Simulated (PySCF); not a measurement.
# Electron correlation in Po³⁺ (polonium, charge +3)

[Xe] 4f14 5d10 6s2 6p1, 2P determinant. Calculation: PySCF 2.14, in aug-cc-pVQZ-DK3; the spin-free X2C one-electron Hamiltonian (Gaussian nucleus). Frozen: [Xe] 4f14 5d10; 3 electrons correlated.

| level | correlation energy (mhartree) |
| --- | --- |
| CCSD | -38.61 |
| (T) | -0.36 |
| CCSD(T) | -38.97 |

Diagnostics: T1 = 0.0052, D1 = 0.0116, largest double amplitude 0.071.

Spin-orbit coupling, absent here, splits the open shell strongly.

Cost of the coupled-cluster step: about 27 core-seconds, for 3 correlated electrons.
